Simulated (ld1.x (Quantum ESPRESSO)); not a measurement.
# Cutoff test, Th (Z = 90), ultrasoft

- Element: Th
- Generator: ld1.x (Quantum ESPRESSO) 7.5
- Type: ultrasoft
- Functional: PBE
- Relativity: scalar-relativistic
- Frozen core: [Rn]
- Valence charge: 4
- Reference configuration: 5f0 6d2 7s0 7p0 (charge +2)
- Partial waves: 7s (bound, empty): rcut 1.25, rcutus 1.55 bohr; 7s channel at -0.75 Ry: rcut 1.25, rcutus 1.55 bohr; 7p (bound, empty): rcut 3.25, rcutus 3.75 bohr; 7p channel at 0.2 Ry: rcut 3.25, rcutus 3.75 bohr; 6d (bound): rcut 2.00, rcutus 2.35 bohr; 6d channel at -0.55 Ry: rcut 2.00, rcutus 2.35 bohr; 5f (bound, empty): rcut 1.75, rcutus 2.05 bohr; 5f channel at -0.9 Ry: rcut 1.75, rcutus 2.05 bohr
- Local potential: all-electron potential smoothed inside 1.20 bohr (lloc = -2)
- Core correction: a·sin(br)/r model core inside 0.85 bohr
- Augmentation charge: built from norm-conserving waves at rcut, not smoothed further

The pseudo-atom Hamiltonian at the reference potential is diagonalised in spherical Bessel functions j_l(qr) that vanish at 20 bohr, with q² up to the cutoff. All-electron valence levels (Ry): 7s -1.1021, 7p -0.7548, 6d -1.0948, 5f -1.2217.

Q: How do the lowest levels (Ry) of each channel move with the cutoff, and are there ghosts?

A:

```json
{"cutoff (Ry)": "8", "s #1": "-4.2763", "s #2": "-1.0801", "s #3": "-0.4524", "p #1": "-2.7756", "p #2": "-0.7548", "d #1": "-1.0812", "d #2": "-0.4118", "f #1": "-0.4327", "f #2": "-0.2231", "Σ f·Δε (mRy)": "27.3"}
{"cutoff (Ry)": "10", "s #1": "-4.2917", "s #2": "-1.0850", "s #3": "-0.4539", "p #1": "-3.3846", "p #2": "-0.7548", "d #1": "-1.0895", "d #2": "-0.4139", "f #1": "-0.4710", "f #2": "-0.2386", "Σ f·Δε (mRy)": "10.7"}
{"cutoff (Ry)": "12", "s #1": "-4.3070", "s #2": "-1.0913", "s #3": "-0.4560", "p #1": "-4.0221", "p #2": "-0.7548", "d #1": "-1.0927", "d #2": "-0.4147", "f #1": "-0.5435", "f #2": "-0.2613", "Σ f·Δε (mRy)": "4.2"}
{"cutoff (Ry)": "15", "s #1": "-4.3168", "s #2": "-1.0964", "s #3": "-0.4577", "p #1": "-4.8532", "p #2": "-0.7548", "d #1": "-1.0940", "d #2": "-0.4150", "f #1": "-0.7737", "f #2": "-0.3007", "Σ f·Δε (mRy)": "1.7"}
{"cutoff (Ry)": "18", "s #1": "-4.3219", "s #2": "-1.1005", "s #3": "-0.4592", "p #1": "-5.3012", "p #2": "-0.7548", "d #1": "-1.0946", "d #2": "-0.4151", "f #1": "-0.9681", "f #2": "-0.3183", "Σ f·Δε (mRy)": "0.4"}
{"cutoff (Ry)": "21", "s #1": "-4.3224", "s #2": "-1.1016", "s #3": "-0.4595", "p #1": "-5.7022", "p #2": "-0.7548", "d #1": "-1.0947", "d #2": "-0.4151", "f #1": "-1.1115", "f #2": "-0.3279", "Σ f·Δε (mRy)": "0.1"}
{"cutoff (Ry)": "25", "s #1": "-4.3224", "s #2": "-1.1020", "s #3": "-0.4597", "p #1": "-6.2190", "p #2": "-0.7549", "d #1": "-1.0948", "d #2": "-0.4151", "f #1": "-1.2027", "f #2": "-0.3336", "Σ f·Δε (mRy)": "0.1"}
{"cutoff (Ry)": "400", "s #1": "-4.3241", "s #2": "-3.9464", "s #3": "-1.1021", "p #1": "-6.9144", "p #2": "-0.7549", "d #1": "-1.0948", "d #2": "-0.4151", "f #1": "-1.2217", "f #2": "-0.3350", "Σ f·Δε (mRy)": "0.0"}
```

Result: ghost states, extra bound levels that the all-electron valence spectrum of the same l lacks: p at -94.1 eV, s at -58.8 eV, s at -53.7 eV (a true bound ghost makes a file unfit for plane-wave use); 10 mRy is reached at 12 Ry and 1 mRy at 18 Ry.

The cutoffs count occupied waves only; the empty 5f level needs 30 Ry at the loose tolerance. 5 of 7 tests not solved or not reliable.

The run behind this needed 5.8 s of wall time on one thread (processor not recorded).
